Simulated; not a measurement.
Species: Rf+. Configuration: [Rn] 5f14 6d1 7s2. Method: scalar-relativistic Kohn-Sham, BLYP, spin-unpolarised, spherical densities, point nucleus; computed with a radial shooting solver on a logarithmic mesh with Libxc functionals.

Unscreened Slater integrals over Kohn-Sham orbitals (hartree).

F0(6d,6d): 0.36953
F2(6d,6d): 0.19028
F4(6d,6d): 0.12438
F0(6d,7s): 0.32394
G2(6d,7s): 0.13290
F0(6d,5f): 0.47349
F2(6d,5f): 0.12932
F4(6d,5f): 0.063341
G1(6d,5f): 0.058179
G3(6d,5f): 0.045550
G5(6d,5f): 0.034832
F0(6d,6p): 0.44623
F2(6d,6p): 0.19909
G1(6d,6p): 0.21077
G3(6d,6p): 0.13087
F0(7s,7s): 0.29803
F0(7s,5f): 0.37926
G3(7s,5f): 0.018090
F0(7s,6p): 0.36384
G1(7s,6p): 0.041197
F0(5f,5f): 0.96762
F2(5f,5f): 0.48175
F4(5f,5f): 0.31596
F6(5f,5f): 0.23265
F0(5f,6p): 0.71723
F2(5f,6p): 0.29944
G2(5f,6p): 0.17602
G4(5f,6p): 0.13250
F0(6p,6p): 0.61916
F2(6p,6p): 0.33794

Derived for the open shells (J is the average intra-shell exchange parameter used in DFT+U). 6d: Racah B = F2/49 - 5 F4/441 = 0.002473 hartree, C = 35 F4/441 = 0.009871 hartree, C/B = 3.99, F4/F2 = 0.654, J = (F2 + F4)/14 = 0.02248 hartree.

The calculation behind this took 0.21 s on one thread (processor not recorded).
